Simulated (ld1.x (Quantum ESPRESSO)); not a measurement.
## B (Z = 5): excitation energies, all-electron against PAW

| Item | Value |
| --- | --- |
| Element | boron (B) |
| Generator | ld1.x (Quantum ESPRESSO) 7.5 |
| Type | PAW |
| Functional | BLYP |
| Relativity | non-relativistic |
| Frozen core | [He] |
| Valence charge | 3 |
| Reference configuration | 2s2 2p1 |
| Partial waves | 2s (bound): rcut 1.25, rcutus 1.60 bohr; 2s channel at 0.05 Ry: rcut 1.25, rcutus 1.60 bohr; 2p (bound): rcut 2.70, rcutus 3.65 bohr; 2p channel at 0.2 Ry: rcut 2.70, rcutus 3.65 bohr |
| Local potential | all-electron potential smoothed inside 1.40 bohr (lloc = -1) |
| Core correction | Bessel-smoothed model core, default radius (core density twice the valence density) |
| Augmentation charge | BESSEL, radius 1.35 bohr |

Energies are relative to the spin-unpolarised reference configuration 2s2 2p1; without spin polarisation the order of configurations can differ from experiment. Not all tests gave a result: 1 of 7 tests not solved or not reliable. Left out of the table: 2s0 2p3 (solver errors, printed error -42.0 eV). The frozen-core shift is the all-electron ΔE with the core orbitals held at their reference shape minus the fully relaxed ΔE.

Its overlap operator is not positive definite in a basis up to 400 Ry (lowest eigenvalue p -1.55), so the file is unfit for use: the generalised eigenproblem breaks down once the basis is large enough, and its test numbers describe a broken file.

```
valence configuration  charge  ΔE all-electron (eV)  error AE − PS (meV)  frozen-core shift (meV)
              2s2 2p0      +1                 8.175                  +75                     +0.3
              2s1 2p0      +2                33.518                  +49                     +6.5
            2s2 2p0.5    +0.5                 2.858                  +29                      0.0
              2s1 2p1      +1                14.220                  +60                     +1.1
              2s1 2p2       0                 5.777                 +155                     +0.5
            2s2 2p1.3    -0.3                -0.717                 +9.5                      0.0
```

Levels in the configuration 2s1 2p2:

```csv
level,all-electron (eV),pseudo (eV)
2s,-9.760,-9.416
2p,-3.966,-3.959
```

The ghost test of this file was not conclusive.

Cost: the calculation behind this took 3.9 s (wall time) on one thread (processor not recorded).
